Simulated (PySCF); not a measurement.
Species: SnCl(OMe)3, C3H9ClO3Sn.
Bonds: Sn1–Cl2, Sn1–O3, Sn1–O8, Sn1–O13, O3–C4, O8–C9, O13–C14. Hydrogens: H5, H6, H7 on C4; H10, H11, H12 on C9; H15, H16, H17 on C14.

Level of theory: PySCF 2.14.0, PBE0-D3(BJ)/def2-SVP geometry optimisation, gas phase, def2 core potentials past Kr.

Q: Give the optimised bond lengths and angles.

A: 
| bond | length (Å) |
| --- | --- |
| Sn1–Cl2 | 2.346 |
| Sn1–O3, Sn1–O8, Sn1–O13 | 1.959 |
| O3–C4, O8–C9, O13–C14 | 1.408 |
| C4–H5 and 8 like bonds | 1.104 |

Bonds in one row agree within 0.01 Å and their mean is given. A selection of angles:
| angle | degrees |
| --- | --- |
| Cl2–Sn1–O3 | 109.1 |
| O3–Sn1–O8 | 110.2 |
| Sn1–O3–C4 | 120.9 |
| O3–C4–H5 | 112.8 |
| O3–C4–H6 | 107.7 |
| O3–C4–H7 | 112.2 |
| H5–C4–H6 | 107.7 |

Torsions: Cl2–Sn1–O3–C4 48° (synclinal); Cl2–Sn1–O8–C9 50° (synclinal); Cl2–Sn1–O13–C14 56° (synclinal). The mirror-image conformer, all signs reversed, is as good.

All 3 C–O bonds measure 1.407 to 1.408 Å. All 3 O–Sn bonds measure 1.959 Å. Sn1 (tin bonded to Cl and 3 O) is tetrahedral (angles from 109.1° to 110.2°).

Point group: near C3, missed by 0.16 Å at most; the miss may be what the optimiser left on a soft mode. PBE0-D3(BJ)/def2-SVP frequencies: not computed here. One conformer, not necessarily the lowest.

Time and hardware: the PBE0-D3(BJ)/def2-SVP geometry optimisation behind this (17 atoms in its input) needed 5.1 min (wall time) on one thread of Arm Neoverse V1, with a peak memory of 0.71 GiB. The host was shared with other jobs, which can slow a run.
